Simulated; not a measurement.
**Energy profile**

The step: C₃H₉Al ([CH3][Al]([CH3])[CH3]) + H₂O → C₂H₇AlO ([CH3][Al]([CH3])[OH]) + CH₄; bonds formed: C2–H5; dative contacts that become bonds: Al1–O6; bonds broken: Al1–C2, H5–O6 (atoms numbered as in the saddle structure below).

```xyz
16
angstrom
Al -0.2073 0.1291 -0.2048
C 1.5394 -0.4401 0.8819
C -0.0674 -0.4401 -2.0655
C -1.8205 -0.1083 0.8796
H 1.1653 0.9804 0.6055
O 0.5494 1.8410 0.0855
H 2.4873 -0.5252 0.3457
H 1.0960 -1.4488 0.8700
H 1.7473 -0.2539 1.9395
H -0.1818 -1.5241 -2.1691
H -0.8482 0.0194 -2.6808
H 0.8960 -0.1692 -2.5069
H -2.6626 0.4655 0.4768
H -1.6839 0.2030 1.9203
H -2.1409 -1.1553 0.8992
H 0.1319 2.4265 0.7232
```

Electronic energies by CCSD(T) at an estimated basis limit (MP2 extrapolated from triple and quadruple zeta, plus CCSD(T) − MP2 in triple zeta), on PBE0-D4/def2-TZVP structures; C3H11AlO, closed shell; no counterpoise correction. Program: an electronic-structure code. Basis: def2-TZVPP and def2-QZVPP. Cores are frozen in the correlated methods. Extrapolation: Hartree–Fock as exp(−7.88 √X), correlation as X^−2.97.

Task: Give the profile in eV, counted from the separated reactants. (An estimate is asked for; the value comes from the calculation.)

Result: Computed:
```
                                                                                                                                               point      eV
separated: C3H9Al (linked as [CH3][Al]([CH3])[CH3]; Al1, C2, C3, C4, H7, H8, H9, H10, H11, H12, H13, H14, H15; singlet) + H2O (H5, O6, H16; singlet)   0.000
                                                                                                                                     start structure  -0.760
                                                                                                                                              saddle  -0.053
                                                                                                                                       end structure  -1.660
separated: C2H7AlO (linked as [CH3][Al]([CH3])[OH]; Al1, C3, C4, O6, H10, H11, H12, H13, H14, H15, H16; singlet) + CH4 (C2, H5, H7, H8, H9; singlet)  -1.560
```
The saddle lies below the separated reactants: the barrier is submerged.

No T1 diagnostic of these runs exceeds 0.011.

The step is the kind of ligand exchange by which a precursor binds to a hydroxyl group, or is hydrolysed, in atomic layer deposition of oxides.

For scale, one of the runs: CCSD(T)/def2-TZVPP, 320 basis functions, launched by `dft run in.yaml --threads 8 --pin off --events-out ev --progress --plain --max-ram 19148MiB`. Hardware: 8 CPU threads of an Arm Neoverse V1, shared host. Wall time 4.2 min; peak host memory 13 GiB.
